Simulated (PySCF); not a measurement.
A species of formula C7H12O has this rotational fingerprint, computed with PBE0/def2-SVPD in PySCF (dipole) on a GFN2-xTB geometry, gas phase:

- Rotational constants: A = 4041, B = 1297, C = 1250 MHz
- Dipole components: |μa| = 1.65 D, |μb| = 1.11 D, |μc| = 0.42 D
- Inertial defect: -110.26 u·Å²
- κ: -0.97

Question: Which candidate fits, each taken in the one conformer that was computed?
A. `[CH3:1][C:2]#[C:3][CH2:4][CH2:5][O:6][CH2:7][CH3:8]` with C3–C4–C5–O6 177°, C4–C5–O6–C7 169°, C5–O6–C7–C8 70°
B. `[CH2:1]=[CH:2][CH2:3]/[CH:4]=[CH:5]\[O:6][CH2:7][CH3:8]` with C1–C2–C3–C4 116°, C2–C3–C4–C5 111°, C4–C5–O6–C7 -176°, C5–O6–C7–C8 -173°
C. `[CH3:1][CH:2]([CH3:3])[C:4]1=[CH:5][CH2:6][O:7][CH2:8]1` with C1–C2–C4–C5 112°
D. `[CH3:1]/[CH:2]=[CH:3]/[CH:4]=[CH:5]/[O:6][CH2:7][CH3:8]` with C2–C3–C4–C5 180°, C4–C5–O6–C7 0°, C5–O6–C7–C8 180°
E. `[CH3:1][O:2][C@:3]12[CH2:4][CH2:5][C@H:6]([CH2:7]1)[CH2:8]2` with C1–O2–C3–C4 -67°
F. `[CH3:1][C:2](=[O:3])[CH2:4][CH:5]1[CH2:6][CH2:7][CH2:8]1` with C1–C2–C4–C5 94°, C2–C4–C5–C6 -81°, C4–C5–C6–C7 -132°, C5–C6–C7–C8 12°, C6–C7–C8–C5 -12°, C4–C5–C8–C7 133°

Answer: C. It is CC(C)C1=CCOC1, a near-prolate asymmetric top. The candidates at the same level (rigid rotor, commonest isotopes):

```
               SMILES  A (MHz)  B (MHz)  C (MHz)  μa (D)  μb (D)  μc (D)  Δ (u·Å²)  point group                        rotor
        CC(C)C1=CCOC1     4041     1297     1250    1.65    1.11    0.42   -110.26      near Cs  near-prolate asymmetric top
        C/C=C/C=C/OCC     9601    624.5    592.9    0.41    1.02    0.00     -9.45           Cs  near-prolate asymmetric top
            CC#CCCOCC     6304    641.0    601.3    0.09    1.21    0.54    -28.18           C1  near-prolate asymmetric top
        CC(=O)CC1CCC1     4378     1163     1034    2.02    1.78    1.56    -61.39           C1  near-prolate asymmetric top
         C=CC/C=C\OCC     5570    758.8    705.6    1.77    0.51    0.43    -40.49           C1  near-prolate asymmetric top
CO[C@]12CC[C@H](C1)C2     4065     1723     1592    0.42    0.63    1.00   -100.17           C1               asymmetric top
```

`C/C=C/C=C/OCC` has A 138 % too high; `CC(=O)CC1CCC1` has C 17 % too low; `CO[C@]12CC[C@H](C1)C2` has B 33 % too high; `CC#CCCOCC` has A 56 % too high; `C=CC/C=C\OCC` has C 44 % too low. No structure here is proved a minimum.

Run times: 6 timed runs behind this (TDDFT PBE0/def2-SVPD; inputs of 20 atoms) needed 42 s to 1.8 min of wall time each (median 69 s), on one thread of various Arm Neoverse and Intel Xeon processors. The hosts were shared with other jobs.
